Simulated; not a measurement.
Reaction (ligand exchange at a Ga–F bond): `[CH3][Ga]([F])[I]` + HCl → `[CH3][Ga]([Cl])[I]` + H–F

Computed with an electronic-structure code on PBE0-D4/def2-TZVP structures; ΔE is electronic, products minus reactants. CCSD(T)/CBS adds triple-zeta CCSD(T) − MP2 to the extrapolated MP2 energy (def2 sets, frozen cores). This one scheme is used for every species. Functionals use def2-TZVPP. B3LYP here is the variant with VWN-RPA as its local correlation; programs differ in this. def2 core potentials past Kr. For Ga, I outer-core shells are correlated without core-valence functions, which leaves a few kJ/mol of doubt a bond. Scalar relativity is left out up to krypton.

(1) Is it downhill or uphill in electronic energy at CCSD(T)/CBS, and by how much? (Estimate.)

(2) What do these levels give: BLYP-D4, B3LYP-D4, r2SCAN0-D4, ωB97M-V, revPBE, r2SCANh, HF/def2-SVP, MP2/def2-SVP, MP2/def2-TZVPP, CCSD(T)/def2-TZVPP, HF/def2-QZVPP, HF/CBS(def2)? (Best estimate.)

Largest T1 diagnostic among the species: 0.011.

Results:

(1) The program gave: Downhill: ΔE = -0.37 eV.

(2) The calculation gave: BLYP-D4 -0.24, B3LYP-D4 -0.30, r2SCAN0-D4 -0.35, ωB97M-V -0.30, revPBE -0.26, r2SCANh -0.30, HF/def2-SVP -0.27, MP2/def2-SVP -0.21, MP2/def2-TZVPP -0.37, CCSD(T)/def2-TZVPP -0.31, HF/def2-QZVPP -0.28, HF/CBS(def2) -0.28 eV.

From PBE to PBE0 (25 % exact exchange), in def2-TZVPP and without D4, ΔE moves by −0.07 eV. Leaving LDA and LC-ωPBE aside and taking each functional with its dispersion term where it has one, the values, not all of them listed here, spread over 0.14 eV, from HSE06-D4 to BLYP-D4. LDA lies −0.03 eV from PBE without D4. At CCSD(T), def2-SVP lies +0.18 eV from the extrapolated value and def2-TZVPP +0.05 eV.

Wall times of runs on species here (2 to 7 atoms): BLYP-D4/def2-TZVPP single point (4 runs), 0.15 to 4.9 s each; B3LYP-D4/def2-TZVPP single point (4 runs), 0.25 to 15 s each; wB97M-V/def2-TZVPP single point (4 runs), 0.55 to 26 s each; PBE0-D4/def2-TZVP vibrational analysis (4 runs), 1.2 s to 4.1 min each. They ran on 2 to 4 threads of AMD EPYC 7B13 (where recorded). Some hosts were shared, and the program was a development build.
